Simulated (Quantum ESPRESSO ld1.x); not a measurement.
Problem. All-electron atom: Rn24+ in [Kr] 4d10 4f14 5s2. Method: scalar-relativistic Kohn-Sham, LDA (Slater exchange, VWN5 correlation), spin-polarised, spherical densities, point nucleus; computed with ld1.x of Quantum ESPRESSO 7.5. Some entries of the table are withheld. Estimate them.

orbital,occ.,eigenvalue (eV),r(max) (bohr),<r^2> (bohr^2)
1s,2,-99208.1,0.0091,0.0003151
2s,2,-18572.5,0.054,0.004749
2p,6,-15843.6,0.045,0.004117
3s,2,-5006.95,0.150,0.03043
3p,6,-4235.28,0.152,0.03190
3d,10,-3498.41,0.124,(1)
4s,2,-1637.21,(2),(3)
4p,6,(4),0.357,0.1623
4d,10,-1103.79,0.360,0.1767
4f,14,-799.979,(5),0.1778
5s,2,-737.035,0.688,0.5471

Solution. 
(1) 3d <r^2> (bohr^2): 0.02642
(2) 4s r(max) (bohr): 0.337
(3) 4s <r^2> (bohr^2): 0.1417
(4) 4p eigenvalue (eV): -1382.50
(5) 4f r(max) (bohr): 0.314

Time and hardware: the run behind this needed 0.84 s on one thread (processor not recorded).
